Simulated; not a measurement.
The numbers below are computed, except where a source is named.
Species: Lv. Configuration: [Rn] 5f14 6d10 7s2 7p2 6f2 (a chosen configuration; the ground configuration is not known). Level of theory: scalar-relativistic Kohn-Sham, exchange-only B88, spin-unpolarised, spherical densities, finite nucleus; Fermi nuclear charge, rms radius 6.12 fm (estimated from 0.836 A^(1/3) + 0.57 fm) (a radial shooting solver on a logarithmic mesh with Libxc functionals).

Radial electron density D(r) = 4 pi r^2 rho(r):

```
   r/bohr * D(r) (the largest magnitude, 246, reaches the edge; | marks zero)
0.0007464 |              *
0.0008901 |                *
  0.00107 |                   *
 0.001286 |                       *
 0.001533 |                          *
 0.001843 |                             *
 0.002198 |                                 *
 0.002642 |                                    *
  0.00315 |                                       *
 0.003787 |                                        *
 0.004552 |                                         *
 0.005428 |                                         *
 0.006524 |                                       *
  0.00778 |                                     *
 0.009352 |                                   *
  0.01124 |                                 *
   0.0134 |                                   *
  0.01611 |                                      *
  0.01921 |                                            *
  0.02309 |                                                  *
  0.02776 |                                                      *
   0.0331 |                                                     *
  0.03979 |                                                *
  0.04744 |                                           *
  0.05703 |                                           *
    0.068 |                                                 *
  0.08174 |                                                      *
  0.09825 |                                                    *
   0.1172 |                                           *
   0.1408 |                                     *
   0.1679 |                                       *
   0.2019 |                                          *
   0.2426 |                                     *
   0.2893 |                         *
   0.3478 |                  *
   0.4147 |                  *
   0.4985 |                  *
   0.5944 |              *
   0.7145 |          *
   0.8588 |       *
    1.024 |     *
    1.231 |   *
    1.468 |  *
    1.764 | *
    2.121 |*
    2.529 |*
     3.04 *
    3.625 *
    4.357 *
    5.237 *
    6.245 *
    7.507 *
    8.951 *
    10.76 *
    12.83 *
    15.42 *
    18.54 *
     22.1 *
    26.57 *
    31.68 *
    38.08 *
```

D(r) has 6 maxima, at r = 0.00463, 0.0291, 0.0858, 0.202, 0.460, 8.88 bohr, and minima at 0.0113, 0.0522, 0.147, 0.380, 5.90 bohr, inside which lie 1.76, 10.45, 30.32, 62.92, 114.31 electrons.

Time and hardware: the run behind this took 0.25 s of wall time on one thread (processor not recorded).
